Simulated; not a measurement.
Pd3+, configuration [Kr] 4d6 5p1 (not the ground configuration). Calculated with a radial shooting solver on a logarithmic mesh with Libxc functionals: Dirac Kohn-Sham, BLYP, spin-unpolarised, spherical densities, finite nucleus; open shells fill j = l - 1/2 first; Fermi nuclear charge, rms radius 4.5318 fm.

Unscreened Slater integrals over Kohn-Sham orbitals (hartree). Large and small components are both included. Empty in this configuration: 5s1/2.

F0(5p1/2,5p1/2): 0.33840
F0(5p1/2,4d5/2): 0.41427
G3(5p1/2,4d5/2): 0.046667
F0(5p1/2,4d3/2): 0.41484
G1(5p1/2,4d3/2): 0.051953
F0(5p1/2,4p3/2): 0.42584
G2(5p1/2,4p3/2): 0.028399
F0(5p1/2,5s1/2): 0.35927
G1(5p1/2,5s1/2): 0.24225
F0(4d5/2,4d5/2): 0.70951
F2(4d5/2,4d5/2): 0.35811
F4(4d5/2,4d5/2): 0.23579
F0(4d5/2,4d3/2): 0.71286
F2(4d5/2,4d3/2): 0.35974
G2(4d5/2,4d3/2): 0.35955
G4(4d5/2,4d3/2): 0.23676
F0(4d5/2,4p3/2): 0.78080
F2(4d5/2,4p3/2): 0.39088
G1(4d5/2,4p3/2): 0.49385
G3(4d5/2,4p3/2): 0.30343
F0(4d5/2,5s1/2): 0.46255
G2(4d5/2,5s1/2): 0.077183
F0(4d3/2,4d3/2): 0.71626
F2(4d3/2,4d3/2): 0.36144
F0(4d3/2,4p3/2): 0.78533
F2(4d3/2,4p3/2): 0.39413
G1(4d3/2,4p3/2): 0.49885
G3(4d3/2,4p3/2): 0.30663
F0(4d3/2,5s1/2): 0.46332
G2(4d3/2,5s1/2): 0.075356
F0(4p3/2,4p3/2): 0.87871
F2(4p3/2,4p3/2): 0.46184
F0(4p3/2,5s1/2): 0.47811
G1(4p3/2,5s1/2): 0.037392
F0(5s1/2,5s1/2): 0.38623

Run time: the run behind this took 0.12 s (wall time) on one thread (processor not recorded).
